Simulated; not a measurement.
cis-[VCl2(ox)2]2- (VC4Cl2O8²⁻), relaxed as a doublet with UKS PBE-D4/def2-SVP, starting from the GFN2-xTB (ALPB water) geometry. Force threshold 0.03 eV/Å.

A multiply charged anion in the gas phase is held together partly by the finite basis. The highest occupied level of the charge -2 doublet lies above zero (up to 2.53 eV). The electron is either unbound and held by the finite basis, or the level is raised by self-interaction error.

Start:

```tsv
atom	x (Å)	y (Å)	z (Å)
C1	-0.3869	-2.0578	0.0486
C2	1.1612	-1.9950	-0.3686
C3	-1.2462	1.8756	0.6282
C4	-0.1877	1.2583	1.6633
Cl5	-0.3958	0.2784	-3.0588
Cl6	1.9341	1.8628	-1.5388
O7	-0.9850	-1.0247	-0.3081
O8	-0.7953	-3.0413	0.6458
O9	1.9509	-2.8631	-0.0641
O10	1.3517	-0.9214	-1.0062
O11	-0.8321	1.6421	-0.5419
O12	-2.2572	2.4376	0.9924
O13	-0.3836	1.4045	2.8597
O14	0.7328	0.6725	1.0626
V15	0.3390	0.4716	-1.0140
```

Q: Estimate the energy that the relaxation releases and the steps that it takes.

A: 1.37 eV, in 8 steps; 19 s on 2 threads of AMD EPYC 7R13 on a shared host and a share (18 GiB) of an NVIDIA H100 80GB HBM3. No frequencies were taken in this run, so the end may be a saddle point.

Q: Does the start keep its bonding and symmetry?

A: By distances, no bond broke or formed. The bond that changes most is O11–V15, from 1.72 to 1.91 Å (atoms count from 1). Point group C2 at the start, C2 at the end, both within 0.05 Å.

Q: Predict the relaxed structure.

A: 
```xyz
15

C    -0.3077   -2.2713   -0.1012
C     1.2363   -2.2070   -0.3842
C    -1.3523    2.0458    0.7301
C    -0.2275    1.5274    1.6967
Cl   -0.3700    0.0935   -3.0735
Cl    1.8797    2.0050   -1.4277
O    -0.8557   -1.1082   -0.2907
O    -0.8590   -3.3176    0.2382
O     1.9857   -3.1702   -0.2847
O     1.5862   -0.9905   -0.7558
O    -1.1696    1.5696   -0.4865
O    -2.2516    2.8006    1.0776
O    -0.1867    1.8641    2.8795
O     0.5969    0.7485    1.0621
V     0.2951    0.4102   -0.8799
```
Bond lengths: 8 × C–O 1.22 to 1.32 Å; 4 × O–V 1.91 to 1.99 Å; 2 × C–C 1.57 Å; 2 × Cl–V 2.31 Å.
